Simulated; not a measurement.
Removal energies from the radon ion Rn4+, [Hg] 6p2, by Delta-SCF beside the eigenvalue of the level emptied. All-electron calculation, scalar-relativistic Kohn-Sham, PBEsol, spin-polarised, spherical densities, finite nucleus; Fermi nuclear charge, rms radius of each element as measured or else 0.836 A^(1/3) + 0.57 fm. Program: a radial shooting solver on a logarithmic mesh with Libxc functionals. Open shells are filled with parallel spins first.

removed from                  final configuration  Delta-SCF (eV)  -eigenvalue (eV)
6p                                       [Hg] 6p1          50.744            45.665
6s                         [Xe] 4f14 5d10 6s1 6p2          66.770            61.001
5d                          [Xe] 4f14 5d9 6s2 6p2          97.984            89.185
5p            [Kr] 4d10 4f14 5s2 5p5 5d10 6s2 6p2          181.10            171.16

Run times: 5 timed runs behind this took 0.31 to 0.32 s of wall time each (median 0.32 s), on one thread (processor not recorded).
